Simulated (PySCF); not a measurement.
Computed spin Hamiltonian

Species: C₅H₈FO (doublet state).
Cartesian coordinates in Å at the GFN2-xTB level; atoms count from 1:
```xyz
15
C5H8FO angstrom
F      1.016   -2.154    0.486
C      0.414   -0.912    0.567
C      1.397    0.166    0.122
C      0.699    1.473   -0.039
O     -0.567    1.551   -0.553
C     -1.451    0.510   -0.204
C     -0.818   -0.874   -0.328
H      0.132   -0.784    1.620
H      2.212    0.269    0.842
H      1.847   -0.168   -0.828
H      1.268    2.357   -0.265
H     -2.306    0.611   -0.878
H     -1.799    0.663    0.829
H     -1.533   -1.641   -0.031
H     -0.517   -1.058   -1.361
```

The hyperfine couplings belong to this conformer and change with its torsions.

The species is `F[C@H]1C[CH]OCC1` [radical].

Method: UKS B3LYP, pcH-1 on C F H O, non-relativistic, mean-field spin-orbit, GIAO (PySCF 2.14.0). Isolated species at its GFN2-xTB geometry (one conformer only). The geometry wasn't refined by DFT: couplings that depend on bond lengths, twists or pyramidal angles can differ widely from those at the functional's own minimum. Stability of the SCF solution: not tested.

```
g1, g2, g3        : 2.00212, 2.00324, 2.00423
g_iso             : 2.00320
Form of g         : rhombic: the two nearest values differ by 47 % of g3 − g1
⟨S²⟩              : 0.7533 (exact 0.7500)
α and β electrons : 28, 27
Total energy      : -370.37401 Eh
```

Isotropic coupling and dipolar principal values T1 to T3, in mT; ρ(0) is the spin density at the nucleus (MHz turned into mT with g_iso):

| atom | isotope | a_iso | T1 | T2 | T3 | Mulliken spin population | ρ(0) (bohr⁻³) |
| --- | --- | --- | --- | --- | --- | --- | --- |
| F1 | 19F | -0.12 | -0.14 | -0.11 | 0.25 | 0.00 | -0.0008 |
| C2 | 13C | 0.57 | -0.06 | -0.04 | 0.09 | 0.01 | 0.0142 |
| C3 | 13C | -0.45 | -0.10 | -0.07 | 0.18 | -0.06 | -0.0111 |
| C4 | 13C | 5.34 | -2.69 | -2.63 | 5.31 | 0.88 | 0.1332 |
| O5 | 17O | -0.68 | -2.26 | 1.08 | 1.18 | 0.11 | 0.0313 |
| C6 | 13C | 0.18 | -0.08 | -0.03 | 0.11 | -0.01 | 0.0044 |
| C7 | 13C | 0.17 | -0.03 | -0.01 | 0.05 | 0.00 | 0.0043 |
| H8 | 1H | -0.07 | -0.13 | -0.08 | 0.21 | 0.00 | -0.0004 |
| H9 | 1H | 1.02 | -0.21 | -0.16 | 0.37 | 0.01 | 0.0064 |
| H10 | 1H | 4.51 | -0.18 | -0.08 | 0.26 | 0.07 | 0.0283 |
| H11 | 1H | -1.61 | -1.21 | -0.09 | 1.30 | -0.04 | -0.0101 |
| H12 | 1H | -0.08 | -0.12 | -0.10 | 0.21 | 0.00 | -0.0005 |
| H13 | 1H | 0.46 | -0.16 | -0.10 | 0.26 | 0.02 | 0.0029 |
| H14 | 1H | -0.03 | -0.05 | -0.05 | 0.09 | 0.00 | -0.0002 |
| H15 | 1H | -0.01 | -0.09 | -0.06 | 0.14 | 0.00 | -0.0001 |

The largest Mulliken spin populations are on C4 (+0.88), O5 (+0.11), H10 (+0.07) and C3 (-0.06). No atom but C4 exceeds +0.15. The angles at C4 add up to 352.6°, so it is slightly pyramidal.

Axes: g3 points within 7° of the C4–H11 bond.

Under fast tumbling the dipolar parts average out, and these isotropic splittings remain (the largest six): 1 × 1H (H10, I = 1/2, 2 lines) with 4.51 mT, 1 × 1H (H11, I = 1/2, 2 lines) with 1.61 mT, 1 × 1H (H9, I = 1/2, 2 lines) with 1.02 mT, 1 × 1H (H13, I = 1/2, 2 lines) with 0.46 mT, 1 × 19F (F1, I = 1/2, 2 lines) with 0.12 mT and 1 × 1H (H12, I = 1/2, 2 lines) with 0.08 mT.

The 13C coupling of C4 (149.8 MHz) shows only in satellite lines or after enrichment, since that isotope makes up about 1.07 % of natural carbon.

The 17O coupling of O5 (-19.0 MHz) shows only in satellite lines or after enrichment, since that isotope makes up about 0.038 % of natural oxygen.

Hardware: an Arm Neoverse V1 with one thread, on a shared host. Cost: 60 s (with the writing of density and orbital grids), 1.0 GiB resident at most.
